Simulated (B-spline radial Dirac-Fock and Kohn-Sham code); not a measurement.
## Magnetic form factor of the 4f shell of Fr³⁹⁺

System: francium as Fr³⁹⁺, [Kr] 4d10 4f2.

Model: configuration-average Dirac-Fock orbitals. Program: an atomic code on a B-spline grid. ⟨j_K⟩ is the integral of the 4f radial density with the spherical Bessel function j_K(4πsr), s = sin θ/λ.

Hund's rules give S = 1, L = 5, J = 4 for 4f2, so g = 0.800, and the dipole approximation is F = ⟨j0⟩ + C₂⟨j2⟩ with C₂ = (2 − g)/g = 1.500.

| s (Å⁻¹) | ⟨j0⟩ | ⟨j2⟩ | ⟨j4⟩ | ⟨j6⟩ | F (dipole) |
| --- | --- | --- | --- | --- | --- |
| 0 | 1.0000 | 0.0000 | 0.0000 | 0.0000 | 1.0000 |
| 0.05 | 0.9977 | 0.0009 | 0.0000 | 0.0000 | 0.9991 |
| 0.1 | 0.9909 | 0.0036 | 0.0000 | 0.0000 | 0.9964 |
| 0.15 | 0.9797 | 0.0081 | 0.0000 | 0.0000 | 0.9918 |
| 0.2 | 0.9642 | 0.0142 | 0.0001 | 0.0000 | 0.9855 |
| 0.25 | 0.9446 | 0.0219 | 0.0002 | 0.0000 | 0.9775 |
| 0.3 | 0.9212 | 0.0310 | 0.0004 | 0.0000 | 0.9677 |
| 0.35 | 0.8942 | 0.0414 | 0.0007 | 0.0000 | 0.9562 |
| 0.4 | 0.8640 | 0.0528 | 0.0012 | 0.0000 | 0.9432 |
| 0.45 | 0.8309 | 0.0651 | 0.0018 | 0.0000 | 0.9286 |
| 0.5 | 0.7954 | 0.0781 | 0.0027 | 0.0001 | 0.9125 |
| 0.6 | 0.7184 | 0.1052 | 0.0053 | 0.0002 | 0.8762 |
| 0.7 | 0.6363 | 0.1325 | 0.0091 | 0.0004 | 0.8350 |
| 0.8 | 0.5522 | 0.1583 | 0.0144 | 0.0008 | 0.7897 |
| 0.9 | 0.4691 | 0.1814 | 0.0210 | 0.0015 | 0.7412 |
| 1 | 0.3893 | 0.2007 | 0.0289 | 0.0026 | 0.6904 |
| 1.1 | 0.3149 | 0.2156 | 0.0379 | 0.0040 | 0.6382 |
| 1.2 | 0.2471 | 0.2256 | 0.0478 | 0.0061 | 0.5856 |
| 1.4 | 0.1350 | 0.2314 | 0.0684 | 0.0118 | 0.4821 |
| 1.6 | 0.0546 | 0.2207 | 0.0877 | 0.0197 | 0.3857 |

Radial moments of the shell: ⟨r²⟩ = 0.1235, ⟨r⁴⟩ = 0.02425, ⟨r⁶⟩ = 0.006960 in powers of bohr.

Values without a named source are computed, but for edge energies of neutral atoms, which are taken from tables.
